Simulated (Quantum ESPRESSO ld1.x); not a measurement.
Values are calculated unless marked as measured or tabulated.
Fm87+, configuration [Ne] 3s2 3p1.

Level of theory: Dirac Kohn-Sham, PBEsol, spin-unpolarised, spherical densities, point nucleus; open shells are shared between the two j in proportion to 2j + 1 (ld1.x of Quantum ESPRESSO 7.5).

Energy parts (Ry):
part                      energy
total                  -47596.06
kinetic                 66539.55
electron-nucleus      -116813.20
Hartree                  3135.44
exchange-correlation     -457.84

Orbitals (lengths in bohr, moments of r in powers of bohr):
orbital,occ.,eigenvalue (Ry),<1/r>,<r^2>
1s1/2,2,-11149.2,145.0,0.0002037
2s1/2,2,-2661.62,37.80,0.002898
2p1/2,2,-2602.83,37.53,0.001952
2p3/2,4,-2161.61,25.45,0.003048
3s1/2,2,-1076.09,14.65,0.01683
3p1/2,0.333333,-1055.36,14.50,0.01472
3p3/2,0.666667,-933.199,11.14,0.01918

The highest occupied level is 3p3/2 at -12696.8 eV. The density falls to 0.001 e/bohr^3 at r = 0.39 bohr. Summed over all electrons, <r^2> = 0.07364 bohr^2, which gives a Langevin (diamagnetic) susceptibility term of -0.0583 x 10^-6 cm^3/mol.

Timing: the calculation behind this took 0.57 s on one thread (processor not recorded).
